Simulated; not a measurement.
Values are calculated unless marked as measured or tabulated.
Xe II, 53 electrons, occupied as [Kr] 4d10 5s2 5p5 (the NIST ground configuration).

Code: a radial shooting solver on a logarithmic mesh with Libxc functionals. Model: Dirac Kohn-Sham, RPBE, spin-unpolarised, spherical densities, finite nucleus; open shells fill j = l - 1/2 first; Fermi nuclear charge, rms radius 4.7859 fm.

Energy parts (hartree):
total: -7449.91208
kinetic: 7914.33096
electron-nucleus: -18095.34448
Hartree: 2918.35420
exchange-correlation: -187.25275

Orbitals (lengths in bohr, moments of r in powers of bohr):
| orbital | occ. | eigenvalue (hartree) | <r^4> | <r> |
|---|---|---|---|---|
| 1s1/2 | 2 | -1262.559 | 2.434e-06 | 0.02665 |
| 2s1/2 | 2 | -196.7370 | 0.0004111 | 0.1142 |
| 2p1/2 | 2 | -184.8422 | 0.0002618 | 0.09621 |
| 2p3/2 | 4 | -172.9136 | 0.0003165 | 0.1020 |
| 3s1/2 | 2 | -40.53576 | 0.01747 | 0.3060 |
| 3p1/2 | 2 | -35.59425 | 0.01658 | 0.2961 |
| 3p3/2 | 4 | -33.32814 | 0.01918 | 0.3078 |
| 3d3/2 | 4 | -24.64147 | 0.01542 | 0.2787 |
| 3d5/2 | 6 | -24.16258 | 0.01614 | 0.2824 |
| 4s1/2 | 2 | -7.61570 | 0.4939 | 0.7167 |
| 4p1/2 | 2 | -5.86654 | 0.6081 | 0.7458 |
| 4p3/2 | 4 | -5.41535 | 0.7039 | 0.7735 |
| 4d3/2 | 4 | -2.58723 | 1.319 | 0.8697 |
| 4d5/2 | 6 | -2.51427 | 1.387 | 0.8805 |
| 5s1/2 | 2 | -1.06298 | 21.36 | 1.828 |
| 5p1/2 | 2 | -0.65642 | 42.19 | 2.128 |
| 5p3/2 | 3 | -0.60607 | 50.30 | 2.221 |

The highest occupied level is 5p3/2 at -16.492 eV. For comparison, the ionisation energy in NIST's Atomic Spectra Database is 20.975 eV (semi-empirical). In exact Kohn-Sham theory the highest level is minus the ionisation energy, but local and semilocal functionals leave it too shallow, through self-interaction and a potential that decays too fast; potentials with the right tail come closer. The electron density at the nucleus is 2.718e+05 e/bohr^3.

Beside tabulated values, note that spin-unpolarised runs miss the spin-polarisation part of the exchange energy of open shells.

Run time: the calculation behind this needed 0.11 s of wall time on one thread (processor not recorded).
